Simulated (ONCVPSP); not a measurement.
**Cutoff test, Am (Z = 95), ONCV**

* Element: Am
* Generator: ONCVPSP 4.0.1
* Type: optimised norm-conserving Vanderbilt (ONCV)
* Functional: PBE
* Relativity: fully relativistic
* Frozen core: [Xe] 4f14 5d10
* Valence charge: 17
* Reference configuration: 5f7 6s2 6p6 7s1.5 (charge +0.5)
* Partial waves: 6s+7s: rc 2.60 bohr, ncon 4, nbas 9, qcut 5.1 1/bohr, 2 projectors; 6p: rc 1.85 bohr, ncon 5, nbas 8, qcut 4.8 1/bohr, 2 projectors, debl 3.6 Ha; d scattering state at 0.39 Ha: rc 2.20 bohr, ncon 4, nbas 8, qcut 4.2 1/bohr, 2 projectors, debl 1.6 Ha; 5f: rc 1.05 bohr, ncon 3, nbas 6, qcut 11.3 1/bohr, 2 projectors, debl 3.2 Ha
* Local potential: polynomial inside 0.95 bohr (lpopt 5, dvloc0 6 Ha)
* Core correction: none

Open shells are filled in proportion to 2j + 1.

In the d channel the program set the typed energies aside and used 0.050, 1.650 Ha (j = l + 1/2; the other j can differ).

Question: For each optimised wave give the share of its norm inside rc, the residual kinetic energy above qcut (Ha) and the cutoffs (Ha) for errors of 10, 1, 0.1 and 0.01 mHa per electron.

Answer:

```
               wave  norm inside rc  residual KE  10 mHa  1 mHa  0.1 mHa     0.01 mHa
                 6s           0.987      3.1e-07     2.9    7.5      9.5         11.0
                 7s           0.142      1.4e-06     2.6    7.5      9.9         11.5
           6p j=3/2           0.567      5.3e-03    10.2   27.0     51.0         58.7
p projector 2 j=3/2           0.092      1.2e-02    11.7   25.4     60.3         77.1
           6p j=1/2           0.745      1.1e-02    11.8   46.4     56.7         63.3
p projector 2 j=1/2           0.116      2.0e-02    13.3   34.4     59.9         68.5
d projector 1 j=5/2           0.075      3.5e-05     2.8    4.3      5.8         24.9
d projector 2 j=5/2           0.123      3.0e-04     4.7    5.9     16.4         56.2
d projector 1 j=3/2           0.274      7.1e-05     3.8    5.3      7.5         40.5
d projector 2 j=3/2           0.122      2.2e-04     5.0    6.5     12.2         34.1
           5f j=7/2           0.372      6.1e-04    50.8   61.7    133.7  not reached
f projector 2 j=7/2           0.062      5.5e-04    48.5   61.2     89.2        155.2
           5f j=5/2           0.399      7.4e-04    51.7   62.7    137.8  not reached
f projector 2 j=5/2           0.061      6.2e-04    49.3   61.7     92.0        155.5
```

The occupied waves need 63 Ha and 138 Ha for 1 and 0.1 mHa. Note: ghosts flagged at negative energy: s at -275.2 eV, p3/2 at -59.1 eV, f5/2 at -403.6 eV; GHOST(+) flagged for p1/2 at 13.4 eV, d5/2 at 49.9 eV, d3/2 at 60.6 eV. A true bound ghost makes a file unfit for plane-wave use. 1 of 4 tests not solved or not reliable.

Timing: the ONCVPSP run behind this took 11 s on one thread (processor not recorded).
